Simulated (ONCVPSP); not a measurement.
**PBEsol ONCV dataset for aluminium (Al), scalar-relativistic all-electron reference.**

ONCVPSP 4.0.1 was run on this input:

```
# ATOM AND REFERENCE CONFIGURATION
# atsym  z   nc   nv     iexc    psfile
  Al 13.00    1    4  -116133      upf
#
#   n    l    f
    1    0    2.00
    2    0    2.00
    2    1    6.00
    3    0    2.00
    3    1    1.00
#
# PSEUDOPOTENTIAL AND OPTIMIZATION
# lmax
    1
#
#   l,   rc,      ep,       ncon, nbas, qcut
    0    1.15    0.00    4    8    9.30
    1    1.05    0.00    3    8   15.60
#
# LOCAL POTENTIAL
# lloc, lpopt,  rc(5),   dvloc0
    4    5    0.90   -1.00
#
# VANDERBILT-KLEINMAN-BYLANDER PROJECTORs
# l, nproj, debl
    0    2    3.90
    1    2    3.80
#
# MODEL CORE CHARGE
# icmod, fcfact, rcfact
    0    0.00    0.00
#
# LOG DERIVATIVE ANALYSIS
# epsh1, epsh2, depsh
   -5.00    5.00    0.04
#
# OUTPUT GRID
# rlmax, drl
    6.00    0.01
#
# TEST CONFIGURATIONS
# ncnf
    4
# nvcnf
#   n    l    f
    4
    2    0    2.00
    2    1    6.00
    3    0    2.00
    3    1    0.00
#
    4
    2    0    2.00
    2    1    6.00
    3    0    1.00
    3    1    0.00
#
    4
    2    0    2.00
    2    1    6.00
    3    0    0.00
    3    1    0.00
#
    4
    2    0    2.00
    2    1    5.00
    3    0    2.00
    3    1    1.00
#
```

Command:

```bash
oncvpsp.x < Al.dat > Al.out
```

Output (shortened: citation, most of the input echo, consistency checks and plot data are left out):

```
ONCVPSP  (Optimized Norm-Conservinng Vanderbilt PSeudopotential)
scalar-relativistic version 4.0.1

#   n    l    f        energy (Ha)
    1    0    2.00    -5.5411865E+01
    2    0    2.00    -3.9633103E+00
    2    1    6.00    -2.5555277E+00
    3    0    2.00    -2.8352285E-01
    3    1    1.00    -9.8840271E-02

Reference configufation results
  iterations    25
  all-electron total energy (Ha)   -2.42196117D+02

Begin loop to  construct optimized pseudo wave functions
and semi-local pseudopoentials for all angular momenta

Calculating optimized projector #   1

 for l=   0

    Fraction of norm inside rc  0.952123
    Optimizing pswf for qcut=   9.31 a_B^-1,  ecut=  43.34 Ha
    Residual kinetic energy error=  3.39D-07 Ha

    Energy error per electron        Cutoff
         Ha          eV             Ha
         0.01000     0.27211       20.10
         0.00100     0.02721       26.81
         0.00010     0.00272       32.70
         0.00001     0.00027       37.23

Calculating optimized projector #   2

 for l=   0

    Fraction of norm inside rc  0.044690
    Optimizing pswf for qcut=   9.31 a_B^-1,  ecut=  43.34 Ha
    Residual kinetic energy error=  1.54D-06 Ha

    Energy error per electron        Cutoff
         Ha          eV             Ha
         0.01000     0.27211       13.40
         0.00100     0.02721       19.67
         0.00010     0.00272       24.89
         0.00001     0.00027       29.43

Calculating optimized projector #   1

 for l=   1

    Fraction of norm inside rc  0.911070
    Optimizing pswf for qcut=  15.60 a_B^-1,  ecut= 121.61 Ha
    Residual kinetic energy error=  4.78D-08 Ha

    Energy error per electron        Cutoff
         Ha          eV             Ha
         0.01000     0.27211       66.96
         0.00100     0.02721       81.56
         0.00010     0.00272       93.79
         0.00001     0.00027      103.58

Calculating optimized projector #   2

 for l=   1

    Fraction of norm inside rc  0.019403
    Optimizing pswf for qcut=  15.60 a_B^-1,  ecut= 121.61 Ha
    Residual kinetic energy error=  1.10D-08 Ha

    Energy error per electron        Cutoff
         Ha          eV             Ha
         0.01000     0.27211       44.98
         0.00100     0.02721       64.64
         0.00010     0.00272       80.71
         0.00001     0.00027       93.92

Construct Vanderbilt / Kleinmman-Bylander projectors

B matrix Hermiticity error, ll=   0
   1   2    2.8778E-04

  Orthonormal projector coefficients  5.3133E+00  7.2427E-01

B matrix Hermiticity error, ll=   1
   1   2    1.2954E-04

  Orthonormal projector coefficients -1.2728E+01 -2.8599E+00

Pseudoatom total energy  -79.911938

Diagnostic tests using Vanderbilt-Kleinman-Bylander pseudopotentials
  1 or more projectors used as specified by nproj input data

   l    rcore       rmatch      e in        delta e   norm test  slope test

   0   1.1517214   1.1866901  -3.9633103   0.0000123   1.0001137   1.0000993
   0   1.1517214   1.1866901  -0.2835229   0.0000064   1.0000451   1.0000321

   1   1.0528772   1.0848448  -2.5555277  -0.0000128   1.0001326   1.0001455
   1   1.0528772   1.0848448  -0.0988403   0.0000051   1.0000622   1.0000620

 Testing for bound ghosts
   n   l    E NL Schr. Eq   E Basis Diag.   E Cutoff

   1   0       -3.963298       -3.963294    198.88
   2   0       -0.283516       -0.095318    198.88

   2   1       -2.555541       -2.555403    273.63
   3   1       -0.098835        0.339610    273.63

 Testing for highly-localized positive-energy ghosts
       l    <radius>/rc     E Basis Diag.   E Cutoff

Test configuration 0

   n   l     f        eae           eps        diff
   1   0  2.0000  -55.41186529
   2   0  2.0000   -3.96331035   -3.96329802    1.23D-05
   2   1  6.0000   -2.55552771   -2.55554053   -1.28D-05
   3   0  2.0000   -0.28352285   -0.28351645    6.41D-06
   3   1  1.0000   -0.09884027   -0.09883518    5.09D-06

    Total energies and differences
      AE_ref= -2.42196117D+02  AE_tst= -2.42196117D+02  dif=  0.00D+00
      PS_ref= -7.99119378D+01  PS_tst= -7.99119378D+01  dif= -8.53D-14
      PSP excitation error=  8.53D-14

Test configuration 1

   n   l     f        eae           eps        diff
   1   0  2.0000  -55.72368339
   2   0  2.0000   -4.26961474   -4.26950016    1.15D-04
   2   1  6.0000   -2.86222184   -2.86155753    6.64D-04
   3   0  2.0000   -0.54295255   -0.54293804    1.45D-05

    Total energies and differences
      AE_ref= -2.42196117D+02  AE_tst= -2.41985320D+02  dif=  2.11D-01
      PS_ref= -7.99119378D+01  PS_tst= -7.97011503D+01  dif=  2.11D-01
      PSP excitation error=  9.64D-06

Test configuration 2

   n   l     f        eae           eps        diff
   1   0  2.0000  -56.18811980
   2   0  2.0000   -4.72014152   -4.72109466   -9.53D-04
   2   1  6.0000   -3.31272871   -3.31236798    3.61D-04
   3   0  1.0000   -0.86914416   -0.86919253   -4.84D-05

    Total energies and differences
      AE_ref= -2.42196117D+02  AE_tst= -2.41280807D+02  dif=  9.15D-01
      PS_ref= -7.99119378D+01  PS_tst= -7.89966067D+01  dif=  9.15D-01
      PSP excitation error= -2.07D-05

Test configuration 3

psatom: WARNING lschvkbb convergence error n,l,iter=   3   1   4
ea(ii),et,emin,emax -1.068851E-01 -1.175736E-01 -1.175736E-01 -1.175736E-01
run_config: WARNING for fully non-local PS atom, stg. 1
 WARNING no output for configuration 4

Test configuration 4

   n   l     f        eae           eps        diff
   1   0  2.0000  -56.71398668
   2   0  2.0000   -4.93039620   -4.93378840   -3.39D-03
   2   1  5.0000   -3.55046417   -3.52326947    2.72D-02
   3   0  2.0000   -0.66804881   -0.66850894   -4.60D-04
   3   1  1.0000   -0.42285281   -0.42170134    1.15D-03

    Total energies and differences
      AE_ref= -2.42196117D+02  AE_tst= -2.39157330D+02  dif=  3.04D+00
      PS_ref= -7.99119378D+01  PS_tst= -7.68850448D+01  dif=  3.03D+00
      PSP excitation error=  1.19D-02
```

The run took about 2.7 s on one core of a shared server CPU.
